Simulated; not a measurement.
Consider the cleavage of the Al–Si bond: `[AlH2][SiH2][SiH2]Cl` + `OC=S` → `[AlH2][O]C=S` + `[SiH3][SiH2]Cl`.

Computed with an electronic-structure code on PBE0-D4/def2-TZVP structures; ΔE is electronic, products minus reactants. CCSD(T)/CBS is the MP2 limit (def2-TZVPP, def2-QZVPP) plus CCSD(T) − MP2 in def2-TZVPP, frozen cores. This one scheme is used for every species. DFT in def2-TZVPP. Each species was taken in one conformer, which may not be the lowest. Close contacts that the SMILES don't draw, and that count in the energies: Cl···Al 2.53 Å in `[AlH2][SiH2][SiH2]Cl`.

```json
{"level": "r2SCAN-D4", "ΔE (eV)": "-0.97"}
{"level": "CCSD/def2-SVP", "ΔE (eV)": "-1.09"}
```

(1) What does CCSD(T)/CBS give? (Best estimate.)

Largest T1 diagnostic among the species: 0.018.

Results:

(1) The program gave: -1.07 eV. The listed levels differ from it by 0.10, -0.02 eV.

The D4 term adds +0.08 eV with B3LYP and +0.04 eV with PBE0; it sums over pairs of atoms, weighted by their polarisabilities, and B3LYP, whose exchange is more repulsive, gets the larger term. Leaving LDA and LC-ωPBE aside and taking each functional with its dispersion term where it has one, the values, not all of them listed here, spread over 0.44 eV, from BHLYP-D4 to PBE-D4. LDA lies +0.13 eV from PBE without D4.

B3LYP here is the variant with VWN-RPA as its local correlation; programs differ in this.

CCSD(T)/CBS has its own doubt, a few kJ/mol and more with outer-core shells, so smaller differences from it don't rank the levels.

Wall times of runs on species here (5 to 10 atoms): CCSD(T)/def2-SVP single point (4 runs), 0.8 to 3.3 s each; PBE0-D4/def2-TZVPP single point (4 runs), 1.1 to 5.5 s each; PBE0-D4/def2-TZVP relaxation (4 runs), 11 to 33 s each; PBE0-D4/def2-TZVP vibrational analysis (4 runs), 22 s to 3.6 min each. They ran on 2 threads of various AMD EPYC, Arm Neoverse and Intel Xeon processors (where recorded). Some hosts were shared, and the program was a development build.
